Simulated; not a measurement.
Results at the PBE0-D4/def2-TZVP geometry: HOMO energy (B3LYP/def2-TZVPP) -8.06 eV; size of the dipole moment (PBE/def2-TZVPP) 2.24 D; HOMO–LUMO gap (B3LYP/def2-TZVPP) 8.90 eV.

Each molecule was computed in one conformer, which needn't be the lowest.

Q: Which molecule gave them?
A. `C[CH]1[GeH2][B]1F`
B. `[CH2]1[AlH][Se]1`
C. `CCOC(O)F`
D. `[SeH][SiH2]Br`

A: C. The others give `[CH2]1[AlH][Se]1`: -6.41, 1.97, 4.84; `[SeH][SiH2]Br`: -7.19, 0.96, 6.38; `C[CH]1[GeH2][B]1F`: -6.48, 1.43, 5.14.

B3LYP here is the variant with VWN-RPA as its local correlation; programs differ in this.

Wall times of runs on species here: PBE0-D4/def2-TZVP vibrational analysis (3 runs), 73 s to 2.1 min each. They ran on 2 to 4 threads of AMD EPYC 9R45 or Arm Neoverse V1. Shared hosts; development build.
